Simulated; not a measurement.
Values are calculated unless marked as measured or tabulated.
Q: All-electron atom: Es LXXXIII in [Ne] 3s2 3p5 (the NIST ground configuration). Level of theory: non-relativistic Kohn-Sham, LDA (Slater exchange, Perdew-Wang correlation), spin-unpolarised, spherical densities, point nucleus; relativity is left out, which matters for an element this heavy (a radial shooting solver on a logarithmic mesh with Libxc functionals). Some entries of the table are withheld. Estimate them.

orbital  occ.  eigenvalue (hartree)  <r> (bohr)  <1/r> (bohr^-1)
1s          2             -4571.962         (1)            98.41
2s          2             -1021.159     0.06309            23.66
2p          6             -1001.684     0.05313            23.65
3s          2                   (2)      0.1474            10.06
3p          5             -415.6190         (3)            10.02

A: 
(1) 1s <r> (bohr): 0.01527
(2) 3s eigenvalue (hartree): -423.3022
(3) 3p <r> (bohr): 0.1384

Cost: the calculation behind this took 0.04 s of wall time on one thread (processor not recorded).
